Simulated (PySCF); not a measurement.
Method: ωB97X-D3(BJ)/def2-TZVP // PBE0-D3(BJ)/def2-TZVP (PySCF). Gas-phase values, no solvent. One relaxed conformer stands for a flexible species; it need not be the lowest. Excitations are Tamm–Dancoff values on a coarser integration grid. The basis has no diffuse functions, so Rydberg states are missing or too high.

Reference species (SMILES): `C=C=CCF` (neutral, multiplicity 1).

```json
{
 "S1 oscillator strength": "0.000",
 "S1–T1 gap (TDA)": "1.36 eV",
 "S1 excitation (TDA)": "6.14 eV"
}
```

After one change: the S1 oscillator strength is nearly the same; the S1–T1 gap (TDA) falls by 0.92 eV; the S1 excitation (TDA) falls by 1.62 eV.

Question: What was changed between the two runs? The new species is one of these.
A) `C=C=C[SiH3]`
B) `C=C=C[SeH]`
C) `C=C=CBr`
D) `C=C=CCC`

Answer: B, `C=C=C[SeH]`
